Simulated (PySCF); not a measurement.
Q: Write Cartesian coordinates for `OB(O)OC(F)(F)F` as optimised with PBE0-D3(BJ)/def2-SVP.

A: 
```xyz
10
CH2BF3O3 angstrom
O      0.649    1.500   -0.695
B      1.023    0.347   -0.111
O      2.321    0.126    0.174
O      0.122   -0.687    0.232
C     -1.202   -0.568    0.198
F     -1.766   -1.740    0.410
F     -1.651    0.289    1.116
F     -1.632   -0.112   -0.996
H     -0.274    1.543   -0.964
H      2.461   -0.715    0.620
```

Any rigid rotation of these coordinates is as good. Atoms count from 1 in this order. H9 on O1 lies 2.14 Å from F8, 5 bonds away (angle at H 125°; Bondi radii sum to 2.67 Å). O4 (boron-bound oxygen) is bent (angle 124.3°). The B–O distances run from 1.345 Å (O1–B2, drawn single) to 1.414 Å (B2–O4, drawn single), a spread of 0.069 Å. The C–F distances run from 1.318 Å (C5–F6, drawn single) to 1.348 Å (C5–F8, drawn single), a spread of 0.030 Å.

Bonds between heavy atoms (Å): O1–B2 1.345, B2–O3 1.347, B2–O4 1.414, O4–C5 1.330, C5–F6 1.318, C5–F7 1.334, C5–F8 1.348.

Method: PBE0-D3(BJ)/def2-SVP geometry optimisation, gas phase in PySCF 2.14.0.

Point group: C1 (no symmetry element, even within 0.4 Å). Stationary, but not proved a minimum. One conformer, not necessarily the lowest (H–O1–B2–O3 173°, O1–B2–O3–H 178°, O1–B2–O4–C5 -10°).

The run took 42 s on an Arm Neoverse V2 with one thread, shared host with 48 logical CPUs at a one-minute load of 39, and the process peaked at 0.51 GiB of memory. That covers the optimisation of the geometry.
